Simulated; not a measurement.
Calculated with an electronic-structure code (gas phase, PBE0-D4/def2-TZVP geometries, no zero-point term in ΔE). CCSD(T)/CBS is the MP2 limit (def2-TZVPP, def2-QZVPP) plus CCSD(T) − MP2 in def2-TZVPP, frozen cores. Functionals use def2-TZVPP. B3LYP here is the variant with VWN-RPA as its local correlation; programs differ in this. One conformer a species, not always the lowest.

Consider the redistribution: `FB(F)O[SiH3]` + `OC[SiH](O)S` → `OCB(F)O[SiH3]` + `O[SiH](F)S`.

(1) Is it downhill or uphill in electronic energy at CCSD(T)/CBS, and by how much? (An estimate is asked.)

(2) What do these levels give: PBE-D4, r2SCAN-D4, B3LYP-D4, ωB97M-V, B2PLYP, r2SCAN, HF/def2-TZVPP, MP2/def2-TZVPP, SCS-MP2/def2-TZVPP, CCSD/def2-TZVPP, MP2/CBS(def2), CCSD/CBS(def2)? (Best estimate.)

Largest T1 diagnostic among the species: 0.012.

Answers

(1) The program gave: Downhill: ΔE = -30.9 kJ/mol.

(2) The calculation gave: PBE-D4 -21.3, r2SCAN-D4 -26.4, B3LYP-D4 -28.1, ωB97M-V -29.9, B2PLYP -29.9, r2SCAN -26.5, HF/def2-TZVPP -32.7, MP2/def2-TZVPP -28.6, SCS-MP2/def2-TZVPP -29.8, CCSD/def2-TZVPP -29.2, MP2/CBS(def2) -31.9, CCSD/CBS(def2) -32.5 kJ/mol.

In def2-TZVPP, CCSD(T) changes the Hartree–Fock value by +5.0 kJ/mol (the triples alone add +1.6 kJ/mol) and MP2 changes it by +4.1 kJ/mol.

Wall-clock times of runs on species here (7 to 12 atoms): PBE-D4/def2-TZVPP single point (4 runs), 1.6 to 3 s each; CCSD(T)/def2-TZVPP single point (4 runs), 59 s to 6 min each. They ran on 2 to 4 threads of Arm Neoverse V1 or Arm Neoverse V2 (where recorded). Some hosts were shared with other jobs. The program was a development build.
